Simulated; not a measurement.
Species: Pu. Configuration: [Rn] 5f6 7s2. Method: Dirac Kohn-Sham, LDA (Slater exchange, Perdew-Wang correlation), spin-unpolarised, spherical densities, point nucleus; open shells fill j = l - 1/2 first; computed with a radial shooting solver on a logarithmic mesh with Libxc functionals.

Radial electron density D(r) = 4 pi r^2 rho(r):

r (bohr)   D(r) (e/bohr)
0.000626           14.22
0.0007346          17.59
0.000862           21.66
0.001012           26.57
0.001187           32.44
0.001404           39.74
0.001648           47.89
0.001934           57.24
0.002269           67.79
0.002663           79.40
0.003125           91.83
0.003668           104.6
0.004304           117.2
0.005051           128.7
0.005927           138.2
0.007011           145.0
0.008228           147.6
0.009656           146.4
0.01133            141.8
0.0133             135.6
0.0156             130.3
0.01831            129.2
0.02149            134.4
0.02522            146.6
0.02959            162.7
0.03473            177.0
0.04108            182.9
0.04821            176.5
0.05657            162.1
0.06639            149.8
0.07791            149.9
0.09143            163.1
0.1073             176.9
0.1259             174.1
0.1478             150.5
0.1734             122.3
0.2051             111.4
0.2407             121.4
0.2825             129.8
0.3315             116.9
0.389              86.65
0.4565             58.89
0.5357             45.64
0.6286             41.96
0.7377             37.72
0.8657             30.00
1.016              22.02
1.202              16.10
1.41               12.30
1.655              9.038
1.942              6.029
2.279              3.649
2.675              2.134
3.139              1.325
3.683             0.8984
4.322             0.6133
5.072             0.3793
6                 0.1904
7.041            0.07902
8.263            0.02547
9.697           0.006181
11.38           0.001095
13.35          0.0001370

D(r) has 4 maxima, at r = 0.00843, 0.0408, 0.114, 0.280 bohr, and minima at 0.0175, 0.0719, 0.202 bohr, inside which lie 2.08, 10.88, 30.20 electrons.

Run time: the calculation behind this took 2.6 s (wall time) on one thread (processor not recorded).
